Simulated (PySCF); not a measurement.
FZn (SMILES [F][Zn+]), charge +1, singlet, at a GFN2-xTB geometry (such geometries of metal compounds can be far from the true shape).

Here is a job for PySCF.
```python
from pyscf import gto, scf, mcscf, mrpt
import numpy

mol = gto.Mole()
mol.atom = '''
    Zn   -0.000000   -0.000000   -0.400442
    F     0.000000    0.000000    1.334808
'''
mol.basis = '6-31g*'
mol.charge = 1
mol.spin = 0
mol.verbose = 4
mol.build()

mf = scf.RHF(mol)
mf.kernel()
mc = mcscf.CASCI(mf, 3, 2)
mc.fix_spin_(ss=0.0)
mc.kernel()
occ = numpy.linalg.eigvalsh(mc.fcisolver.make_rdm1(mc.ci, mc.ncas, mc.nelecas))[::-1]
ss = mc.fcisolver.spin_square(mc.ci, mc.ncas, mc.nelecas)[0]
print('natural occupations', occ.round(4), ' <S^2>', round(ss, 4))
e2 = mrpt.NEVPT(mc).kernel()
print('E(NEVPT2) = %.10f' % (mc.e_tot + e2))
```

**Question.** What does this run give for the number of basis functions, nuclear repulsion energy, SCF-reference HOMO-LUMO gap, SCF-reference HOMO energy, NEVPT2 correction?

**Answer.** 
```
Property                         Result
---------------------------  ----------
number of basis functions            48
nuclear repulsion energy     82.3385 Eh
SCF-reference HOMO-LUMO gap    12.85 eV
SCF-reference HOMO energy     -21.02 eV
NEVPT2 correction            -0.4547 Eh
```
